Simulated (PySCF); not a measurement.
Isomers of C7H13NSi.

All values: PBE0/def2-SVPD (PySCF) at PBE0-D3(BJ)/def2-SVP geometries, gas phase, one conformer each. Core orbitals are frozen in the response; Δα² is half the sum of the squared differences of the principal polarisabilities.

Question: Rank by mean static polarisability, lowest first.
A. `[CH3:1][C:2]#[C:3][Si:4]1([N:5]([CH3:6])[CH3:7])[CH2:8][CH2:9]1` with C3–Si4–N5–C6 -81°
B. `[CH3:1][CH2:2][c:3]1[cH:4][c:5]([CH3:6])[n:7]([SiH3:8])[cH:9]1` with C1–C2–C3–C4 -68°
C. `[CH:1]#[C:2][C@@H:3]1[CH2:4][Si@H:5]([NH2:6])[CH2:7][C@@H:8]1[CH3:9]` with C4–Si5–N6–H 61° and -164°, C2–C3–C4–Si5 -163°, C3–C4–Si5–N6 125°, C4–Si5–C7–C8 18°, Si5–C7–C8–C9 83°
D. `[CH2:1]=[C:2]1[CH2:3][CH2:4]/[C:5]1=[CH:6]\[CH2:7][SiH2:8][NH2:9]` with C5–C6–C7–Si8 94°, C6–C7–Si8–N9 -53°, C7–Si8–N9–H -167° and 57°
E. `[CH2:1]=[C:2]([SiH2:3]/[N:4]=[CH:5]/[CH3:6])[CH:7]1[CH2:8][CH2:9]1` with C1–C2–Si3–N4 2°, C2–Si3–N4–C5 -127°, C1–C2–C7–C8 152°

Answer: C (16.75 Å³), B (17.54 Å³), E (17.78 Å³), A (18.09 Å³), D (18.54 Å³).

Question: Rank by HOMO–LUMO gap, lowest first.
A. `[CH:1]#[C:2][C@@H:3]1[CH2:4][Si@@H:5]([NH2:6])[CH2:7][C@@H:8]1[CH3:9]` with C4–Si5–N6–H 163° and -64°, C2–C3–C4–Si5 -165°, C3–C4–Si5–N6 -102°, C4–Si5–C7–C8 15°, Si5–C7–C8–C9 84°
B. `[CH3:1][C:2]#[C:3][Si:4]1([N:5]([CH3:6])[CH3:7])[CH2:8][CH2:9]1` with C3–Si4–N5–C6 -81°
C. `[CH2:1]=[C:2]([SiH2:3]/[N:4]=[CH:5]/[CH3:6])[CH:7]1[CH2:8][CH2:9]1` with C1–C2–Si3–N4 2°, C2–Si3–N4–C5 -127°, C1–C2–C7–C8 152°
D. `[CH2:1]=[C:2]([CH3:3])/[CH:4]=[N:5]\[SiH2:6][C:7](=[CH2:8])[CH3:9]` with C1–C2–C4–N5 -38°, C4–N5–Si6–C7 98°, N5–Si6–C7–C8 -1°
E. `[CH3:1][CH2:2][c:3]1[cH:4][c:5]([CH3:6])[n:7]([SiH3:8])[cH:9]1` with C1–C2–C3–C4 -68°
F. `[CH2:1]=[C:2]1[CH2:3][CH2:4]/[C:5]1=[CH:6]\[CH2:7][SiH2:8][NH2:9]` with C5–C6–C7–Si8 94°, C6–C7–Si8–N9 -53°, C7–Si8–N9–H -167° and 57°

Answer: F (5.09 eV), D (5.33 eV), E (6.12 eV), C (6.30 eV), B (6.43 eV), A (7.63 eV).

Question: Rank by polarisability anisotropy Δα, lowest first.
A. `[CH3:1][CH2:2][c:3]1[cH:4][c:5]([CH3:6])[n:7]([SiH3:8])[cH:9]1` with C1–C2–C3–C4 -68°
B. `[CH:1]#[C:2][C@@H:3]1[CH2:4][Si@@H:5]([NH2:6])[CH2:7][C@H:8]1[CH3:9]` with C4–Si5–N6–H -67° and 159°, C2–C3–C4–Si5 -166°, C3–C4–Si5–N6 -96°, C4–Si5–C7–C8 9°, Si5–C7–C8–C9 -160°
C. `[CH2:1]=[C:2]1[CH2:3][CH2:4]/[C:5]1=[CH:6]\[CH2:7][SiH2:8][NH2:9]` with C5–C6–C7–Si8 94°, C6–C7–Si8–N9 -53°, C7–Si8–N9–H -167° and 57°
D. `[CH:1]#[C:2][C@@H:3]1[CH2:4][Si@H:5]([NH2:6])[CH2:7][C@@H:8]1[CH3:9]` with C4–Si5–N6–H 61° and -164°, C2–C3–C4–Si5 -163°, C3–C4–Si5–N6 125°, C4–Si5–C7–C8 18°, Si5–C7–C8–C9 83°
E. `[CH2:1]=[C:2]([CH3:3])/[CH:4]=[N:5]\[SiH2:6][C:7](=[CH2:8])[CH3:9]` with C1–C2–C4–N5 -38°, C4–N5–Si6–C7 98°, N5–Si6–C7–C8 -1°
F. `[CH2:1]=[C:2]([SiH2:3]/[N:4]=[CH:5]\[CH3:6])[CH:7]1[CH2:8][CH2:9]1` with C1–C2–Si3–N4 11°, C2–Si3–N4–C5 144°, C1–C2–C7–C8 155°

Answer: E (5.50 Å³), D (5.97 Å³), B (6.30 Å³), F (6.99 Å³), A (7.93 Å³), C (9.36 Å³).

All values together:

| SMILES | μ (D) | HOMO (eV) | LUMO (eV) | α (Å³) | Δα (Å³) | ΔSCF removal energy (eV) |
| --- | --- | --- | --- | --- | --- | --- |
| C#C[C@@H]1C[Si@H](N)C[C@@H]1C | 1.55 | -7.24 | 0.42 | 16.75 | 5.97 | 8.91 |
| C=C([SiH2]/N=C/C)C1CC1 | 1.31 | -6.90 | -0.60 | 17.78 | 7.81 | 8.48 |
| C=C1CC/C1=C\C[SiH2]N | 0.63 | -6.12 | -1.04 | 18.54 | 9.36 | 7.75 |
| C=C([SiH2]/N=C\C)C1CC1 | 1.64 | -6.82 | -0.64 | 17.69 | 6.99 | 8.40 |
| C=C(C)/C=N\[SiH2]C(=C)C | 2.14 | -6.80 | -1.47 | 17.89 | 5.50 | 8.50 |
| CC#C[Si]1(N(C)C)CC1 | 1.62 | -6.31 | 0.12 | 18.09 | 6.90 | 7.92 |
| C#C[C@@H]1C[Si@@H](N)C[C@H]1C | 1.54 | -7.25 | 0.43 | 16.92 | 6.30 | 8.92 |
| CCc1cc(C)n([SiH3])c1 | 1.16 | -5.83 | 0.29 | 17.54 | 7.93 | 7.55 |
| C#C[C@@H]1C[Si@@H](N)C[C@@H]1C | 1.52 | -7.25 | 0.38 | 16.77 | 6.24 | 8.92 |

Conformers: `[CH:1]#[C:2][C@@H:3]1[CH2:4][Si@H:5]([NH2:6])[CH2:7][C@@H:8]1[CH3:9]` with C4–Si5–N6–H 61° and -164°, C2–C3–C4–Si5 -163°, C3–C4–Si5–N6 125°, C4–Si5–C7–C8 18°, Si5–C7–C8–C9 83°; `[CH2:1]=[C:2]([SiH2:3]/[N:4]=[CH:5]/[CH3:6])[CH:7]1[CH2:8][CH2:9]1` with C1–C2–Si3–N4 2°, C2–Si3–N4–C5 -127°, C1–C2–C7–C8 152°; `[CH2:1]=[C:2]1[CH2:3][CH2:4]/[C:5]1=[CH:6]\[CH2:7][SiH2:8][NH2:9]` with C5–C6–C7–Si8 94°, C6–C7–Si8–N9 -53°, C7–Si8–N9–H -167° and 57°; `[CH2:1]=[C:2]([SiH2:3]/[N:4]=[CH:5]\[CH3:6])[CH:7]1[CH2:8][CH2:9]1` with C1–C2–Si3–N4 11°, C2–Si3–N4–C5 144°, C1–C2–C7–C8 155°; `[CH2:1]=[C:2]([CH3:3])/[CH:4]=[N:5]\[SiH2:6][C:7](=[CH2:8])[CH3:9]` with C1–C2–C4–N5 -38°, C4–N5–Si6–C7 98°, N5–Si6–C7–C8 -1°; `[CH3:1][C:2]#[C:3][Si:4]1([N:5]([CH3:6])[CH3:7])[CH2:8][CH2:9]1` with C3–Si4–N5–C6 -81°; `[CH:1]#[C:2][C@@H:3]1[CH2:4][Si@@H:5]([NH2:6])[CH2:7][C@H:8]1[CH3:9]` with C4–Si5–N6–H -67° and 159°, C2–C3–C4–Si5 -166°, C3–C4–Si5–N6 -96°, C4–Si5–C7–C8 9°, Si5–C7–C8–C9 -160°; `[CH3:1][CH2:2][c:3]1[cH:4][c:5]([CH3:6])[n:7]([SiH3:8])[cH:9]1` with C1–C2–C3–C4 -68°; `[CH:1]#[C:2][C@@H:3]1[CH2:4][Si@@H:5]([NH2:6])[CH2:7][C@@H:8]1[CH3:9]` with C4–Si5–N6–H 163° and -64°, C2–C3–C4–Si5 -165°, C3–C4–Si5–N6 -102°, C4–Si5–C7–C8 15°, Si5–C7–C8–C9 84°.

Q: By how much does the ΔSCF value exceed −ε(HOMO) over the species that have both?

A: By 1.58 to 1.71 eV, 1.65 eV on average, over 9 species.

Cost: 9 timed runs behind this (TDDFT PBE0/def2-SVPD; inputs of 22 atoms) took 3.4 to 17 min of wall time each (median 9.5 min), on one thread of various Arm Neoverse and Intel Xeon processors. The hosts were shared with other jobs, which can slow a run.
